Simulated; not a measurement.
Reactions of C4H6F4, SMILES `CC(F)C(F)(F)CF`.

Program: an electronic-structure code. Geometries: PBE0-D4/def2-TZVP. ΔE: electronic, gas phase. CBS: MP2 limit from def2 TZ/QZ plus the TZ coupled-cluster correction, frozen cores. This one scheme is used for every species, atoms too. Functionals use def2-TZVPP. Open shells (•) are unrestricted, without spin–orbit coupling. Spin–orbit coupling would lower the free atoms: a little for C, F. Each species was taken in one conformer, which may not be the lowest.

```json
{"reaction": "`CC(F)C(F)(F)CF` → `FCCC(F)(F)CF`", "CCSD(T)/CBS(def2) (eV)": "0.13"}
{"reaction": "`CC(F)C(F)(F)CF` + H–F → `FCC(F)(F)F` + `CCF`", "CCSD(T)/CBS(def2) (eV)": "0.25"}
{"reaction": "`CC(F)C(F)(F)CF` → 4 C• + 4 F• + 6 H•", "CCSD(T)/CBS(def2) (eV)": "?"}
{"reaction": "`CC(F)C(F)(F)CF` + SiH₄ → `FC[SiH3]` + `CC(F)C(F)F`", "CCSD(T)/CBS(def2) (eV)": "0.09"}
{"reaction": "`CC(F)C(F)(F)CF` + CH₃OH → `COC(C)F` + `FCC(F)F`", "CCSD(T)/CBS(def2) (eV)": "0.10"}
{"reaction": "`CC(F)C(F)(F)CF` → `CC(F)C(F)F` + `[CH]F`", "CCSD(T)/CBS(def2) (eV)": "?"}
```

(1) Fill in the missing values. (An estimate is asked.)

Largest T1 diagnostic: 0.018, for `[CH]F`.

## Answers

(1) Computed: `CC(F)C(F)(F)CF` → 4 C• + 4 F• + 6 H•: +58.33 eV; `CC(F)C(F)(F)CF` → `CC(F)C(F)F` + `[CH]F`: +3.98 eV.

Wall-clock times of runs on species here: PBE0-D4/def2-TZVP vibrational analysis (11 runs), 1.2 s to 4 min each. They ran on 2 to 4 threads of various AMD EPYC and Arm Neoverse processors (where recorded), plus one NVIDIA H100 GPU for one of the runs. Some shared hosts and GPUs; development build.
